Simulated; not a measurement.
The same carbene extrusion along the group Al, Ga, In.

Gas-phase electronic energies from the program, PBE0-D4/def2-TZVP geometries. CBS: MP2 limit from def2 TZ/QZ plus the TZ coupled-cluster correction, frozen cores. This one scheme is used for every species. Elements past krypton have def2 core potentials. For Ga, In outer-core shells are correlated without core-valence functions, which leaves a few kJ/mol of doubt a bond. Scalar relativity is left out up to krypton. One conformer a species, not always the lowest.

```
                                      reaction  CCSD/CBS(def2) (eV)
`F[CH2][AlH][SiH3]` → `[CH]F` + `[AlH2][SiH3]`                 3.90
`F[CH2][GaH][SiH3]` → `[CH]F` + `[SiH3][GaH2]`                 3.86
`F[CH2][InH][SiH3]` → `[CH]F` + `[SiH3][InH2]`                 3.74
```

Question: Give the CCSD(T)/CBS values in the same order. (Estimate.)

Answer: the program gave: 3.93, 3.89, 3.78 eV.

Largest T1 diagnostic: 0.018, for `[CH]F`.

Wall times of runs on species here: PBE0-D4/def2-TZVP vibrational analysis (6 runs), 5.5 s to 2.8 min each. They ran on 2 to 4 threads of Arm Neoverse V1 (where recorded). Some shared hosts; development build.
